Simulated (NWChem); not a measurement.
Species: InNH$_{4}$Cl$_{2}$; SMILES of its parts N.[Cl][InH][Cl]

```xyz
8

In    -0.1377     0.0004     0.5082
H     -0.7666    -0.0007     2.1012
Cl     0.7869     1.9683    -0.4594
Cl     0.7887    -1.9674    -0.4585
N     -1.8612    -0.0031    -1.0556
H     -1.7069     0.8235    -1.6366
H     -2.8311    -0.0048    -0.7408
H     -1.7030    -0.8311    -1.6335
```
Atoms are numbered in this order, from 1.

Program: NWChem. Structure relaxed at the PBE0/def2-SVP level. Not confirmed as a minimum by frequencies. def2 effective core potentials on In; no spin-orbit coupling.

Problem. Taking Hartree-Fock/def2-TZVPD as the yardstick, which of these has the fewest basis functions while keeping “highest occupied level (eV)” within 0.1 eV of it: Hartree-Fock/def2-SVP; Hartree-Fock/def2-SVPD; Hartree-Fock/def2-TZVP?

Solution. Hartree-Fock/def2-SVPD.
```
level                    basis functions  highest occupied level (eV)  relative time (rough)
-----------------------  ---------------  ---------------------------  ---------------------
Hartree-Fock/def2-SVP                 96                       -11.16                      1
Hartree-Fock/def2-SVPD               138                       -11.42                      3
Hartree-Fock/def2-TZVP               179                       -11.35                      5
Hartree-Fock/def2-TZVPD              221                       -11.38                     10
```

The yardstick is one finite set, not the basis-set limit.
